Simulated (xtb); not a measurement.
C4H10O, triplet, at the geometry of the source list (a higher spin typed on purpose: for a closed-shell molecule this is an excited state). Base run: GFN1-xTB (xtb 6.7.1).

xtb was given this input:
```
$ xtb mol.xyz --gfn 1 --chrg 0 --uhf 2 --json

# file mol.xyz
15

C      2.33990000     0.29140000    -0.07890000
C      0.85370000     0.58230000     0.05270000
O      0.20670000    -0.58960000     0.50070000
C     -1.18120000    -0.45810000     0.70320000
C     -1.99870000    -0.47500000    -0.58790000
H      2.74080000    -0.02680000     0.87880000
H      2.49490000    -0.50500000    -0.80050000
H      2.86400000     1.18340000    -0.41010000
H      0.68380000     1.39660000     0.77700000
H      0.44960000     0.90350000    -0.91850000
H     -1.39240000     0.46320000     1.26820000
H     -1.45480000    -1.31780000     1.32140000
H     -3.05810000    -0.48750000    -0.34760000
H     -1.75520000    -1.36380000    -1.16360000
H     -1.79300000     0.40310000    -1.19500000
```

The base run was repeated with changes; each row names its change, and settings that it needs were set with it.

| change | ΔE vs base (kcal/mol) | SCF cycles | dipole (D) |
|---|---|---|---|
| base | 0.000 | 20 | 1.12 |
| charge = 0; multiplicity = 5 | 226.4 | 23 | 0.97 |
| charge = 1; multiplicity = 4 | 370.2 | 23 | - |
| charge = 0; multiplicity = 1 | -203.9 | 9 | 1.95 |
| charge = 0; multiplicity = 7 | 469.0 | 24 | 0.75 |
| charge = 2; multiplicity = 3 | 640.2 | 20 | - |
| charge = 1; multiplicity = 2 | 145.2 | 12 | - |
| charge = -1; multiplicity = 2 | -224.1 | 17 | - |

All states are at the same geometry, so the differences are vertical. In GFN-xTB differences between charges lack an empirical shift and aren't ionisation energies, and spin states lack spin polarisation.
